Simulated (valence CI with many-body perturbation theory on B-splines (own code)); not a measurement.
## Sensitivity of CI+MBPT for Md⁷⁰⁺

Computed by configuration interaction combined with many-body perturbation theory (CI+MBPT): three valence electrons over a frozen Dirac-Fock core [Ar] 3d10, a basis of 6 s, 6 p, 5 d, 3 f, 1 g functions for each j, with the one-electron correlation potential Σ1 (screened to all orders), the two-electron term Σ2, the three-electron term Σ3, Breit, model QED; selected single and double excitations, second order for the rest, scaled by the run's own slope (own B-spline code, finite nucleus).

No measured spectrum was set against this ion. As an estimate, large intervals hold to a few tenths of a per cent, small ones and those within an open d or f shell to about a per cent.

The reference run has the lowest level (4s^2 4p1/2) J=1/2 and an ionisation energy of 5683.78 eV. Its largest variational space holds 2878 state functions.

Levels are named by their leading jj configuration (3d3/2^4 stands for four electrons in 3d with j = 3/2), which in mixed levels can hold well under half, so a name can repeat and another be missing. Letters in brackets count levels of one name in rising energy.

Changed runs:
A. correlating orbitals by l 3 3 3 2 1 → 4 4 3 0 0
B. Davidson tolerance 2e-05 → 0.0003
C. scale of Σ1 1 → 0; scale of Σ2 1 → 0; three-electron term on → off
D. scale of Σ2 1 → -1 (bad on purpose)

Excitation energies of the reference run in cm⁻¹, and shifts in cm⁻¹:

```
                     Level  Reference      A  B       C       D
        (4s 4p1/2^2) J=1/2    1422560   +103  0   +2335   +1003
        (4s^2 4p3/2) J=3/2    4271250    +84  0   -7414   -4421
(4s 4p1/2 4p3/2) J=3/2 [a]    5510160   -400  0  -10285  -13594
    (4s 4p1/2 4p3/2) J=5/2    5622600    +79  0   -7299   -7735
(4s 4p1/2 4p3/2) J=3/2 [b]    5765100   +397  0   -2495   +1493
    (4s 4p1/2 4p3/2) J=1/2    5787590   +400  0    +922   +8596
        (4s^2 4d3/2) J=3/2    6399420  +1291  0   +4753  +13289
     (4p1/2^2 4p3/2) J=3/2    7178610   +137  0    +863   +4602
        (4s^2 4d5/2) J=5/2    7212000  +1168  0    +797   +9020
(4s 4p1/2 4d3/2) J=3/2 [a]    7529510    +53  0   -4916   -9559
    (4s 4p1/2 4d3/2) J=5/2    7637730   +628  0   -2495   -4928
    (4s 4p1/2 4d3/2) J=1/2    7801220  +1287  0   +5864  +11602
    Ionisation energy (eV)    5683.78  -0.06  0   -2.60   -0.45
```

No effect on these energies: B.

Run times: 5 timed runs behind this took 22 to 27 s of wall time each (median 26 s), on one thread of Arm Neoverse V1. The hosts were shared with other jobs.
